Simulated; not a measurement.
Reactions of `FCCCCl`.

Computed with an electronic-structure code on PBE0-D4/def2-TZVP structures; ΔE is electronic, products minus reactants. CCSD(T)/CBS is the MP2 limit (def2-TZVPP, def2-QZVPP) plus CCSD(T) − MP2 in def2-TZVPP, frozen cores. This one scheme is used for every species. Scalar relativity is left out up to krypton. One conformer a species, not always the lowest.

Task: Order these by ΔE at CCSD(T)/CBS, lowest first. (An estimate is asked.)
A. `FCCCCl` + `FCC(F)F` → `FCCC(F)(F)CF` + `CCl`
B. `FCCCCl` + `CCO` → `CCOCCCl` + `CF`
C. `FCCCCl` + H₂ → `CCl` + `CCF`
D. `FCCCCl` + `BO` → `BOCF` + `CCCl`
E. `FCCCCl` + H₂ → `CCCCl` + H–F
F. `FCCCCl` + `[CH3][ZnH]` → `[CH3][Zn][CH2]Cl` + `CCF`

Result: E (-102.4 kJ/mol), C (-50.0 kJ/mol), F (-17.4 kJ/mol), A (-8.5 kJ/mol), D (+29.5 kJ/mol), B (+50.0 kJ/mol).

Largest T1 diagnostic: 0.014, for `[CH3][ZnH]`.

Wall times of runs on species here: PBE0-D4/def2-TZVP vibrational analysis (14 runs), 0.15 s to 4 min each. They ran on 2 to 4 threads of various AMD EPYC and Arm Neoverse processors (where recorded), plus one NVIDIA H100 GPU for 2 of the runs. Some shared hosts and GPUs; development build.
